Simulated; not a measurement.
Isomers of CH$_{4}$B$_{2}$O, relaxed with PBE0-D4/def2-TZVP; electronic energies, one conformer each and not always the lowest. Functionals use def2-TZVPP; CBS adds triple-zeta CCSD(T) − MP2 to the MP2 limit of def2-TZVPP and def2-QZVPP.

**Question.** Order them by energy at frozen-core CCSD(T)/CBS, lowest first. (Best estimate.)
A. `BB1CO1`
B. `B1CBO1`
C. `OB1BC1`

**Answer.** B (0.0 kJ/mol), C (213.2 kJ/mol), A (270.1 kJ/mol).

**Question.** How do B3LYP, ωB97M-V, PBE-D4, B3LYP-D4 place them (kJ/mol, against `B1CBO1`)? (Best estimate.)

**Answer.** Computed: 
```tsv
isomer	B3LYP	ωB97M-V	PBE-D4	B3LYP-D4
`OB1BC1`	207.3	212.4	191.7	208.5
`BB1CO1`	252.8	270.9	250.4	254.8
```

B3LYP here is the variant with VWN-RPA as its local correlation; programs differ in this.

Wall-clock times of runs on species here: PBE0-D4/def2-TZVP vibrational analysis (3 runs), 45 to 75 s each. They ran on 2 threads of Arm Neoverse V1 or Arm Neoverse V2. Shared hosts; development build.
